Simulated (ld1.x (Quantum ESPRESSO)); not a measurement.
**revPBE RRKJ dataset for terbium, scalar-relativistic all-electron reference.**

The input file (ld1.x (Quantum ESPRESSO) 7.5):

```
&input
   title='Tb', zed=65., rel=1, dft='REVPBE', iswitch=3,
   config='[Xe] 4f9 5d0 6s2 6p0',
   nld=4, rlderiv=4.45, eminld=-2.0, emaxld=5.0, deld=0.02
 /
 &inputp
   pseudotype=2, tm=.false., rho0=0.005, lloc=-1, rcloc=3.20,
   nlcc=.true., rcore=0.95,
   file_pseudopw='Tb.UPF', file_wfcaegen='ae.wfc', file_wfcncgen='nc.wfc', file_beta='beta', file_chi='chi'
 /
4
6S  1  0   2.00   0.00  3.85  3.85  0.0
6P  2  1   0.00   0.00  4.10  4.10  0.0
5D  3  2   0.00   0.00  2.90  2.90  0.0
4F  4  3   9.00   0.00  0.90  0.90  0.0
 &test
   configts(1)='4f9 5d0 6s2 6p0'
 /
```

Command:

```bash
ld1.x < Tb.in > Tb.out
```

Output (shortened: banner, matrices, multipoles, cross overlaps and the repeated all-electron block are left out):

```
[... start of the log left out ...]
     s(3D/3D) =  1.000000  <r> =   0.2165  <r2> =    0.0551  r(max) =   0.1761
     s(5S/5S) =  1.000000  <r> =   1.3268  <r2> =    1.9827  r(max) =   1.1772
     s(5P/5P) =  1.000000  <r> =   1.5719  <r2> =    2.8172  r(max) =   1.3507
     s(4D/4D) =  1.000000  <r> =   0.6237  <r2> =    0.4517  r(max) =   0.5491
     s(4F/4F) =  1.000001  <r> =   0.9097  <r2> =    1.1631  r(max) =   0.5561
     s(5D/5D) =  1.000000  <r> =   3.5057  <r2> =   15.9684  r(max) =   2.1183
     s(6S/6S) =  1.000000  <r> =   4.1886  <r2> =   20.0072  r(max) =   3.5364
     s(6P/6P) =  1.000000  <r> =   6.0718  <r2> =   42.7826  r(max) =   4.8337

     ------------------------ End of All-electron run ------------------------

     --------------------- Generating NC pseudopotential ---------------------

      Generating local potential from pseudized AE potential:
      Matching radius rcloc =   3.2000

      Local pseudo, rcloc= 3.240 Estimated cut-off energy=     2.25 Ry

      Computing core charge for nlcc:

       r > 0.95 : true rho core
       r < 0.95 : rho core = a sin(br)/r    a=  18.55  b=   2.57

      Integrated core pseudo-charge :  15.40
     Message from routine compute phi:
     negative determinant

      ld=  -0.084419 f2ae  0.130567 faenor  0.463234
           0        1264        1263   99.545291355959691

 %%%%%%%%%%%%%%%%%%%%%%%%%%%%%%%%%%%%%%%%%%%%%%%%%%%%%%%%%%%%%%%%%%%%%%%%%%%%%%
     Error in routine compute_chi (1):
     n is too large
 %%%%%%%%%%%%%%%%%%%%%%%%%%%%%%%%%%%%%%%%%%%%%%%%%%%%%%%%%%%%%%%%%%%%%%%%%%%%%%

     stopping ...
```

The run stopped because the Bessel-function wave could not be built (negative determinant in compute_phi), and the routine for χ then failed on it.

The run took about 0.13 s on one core of a shared server CPU.
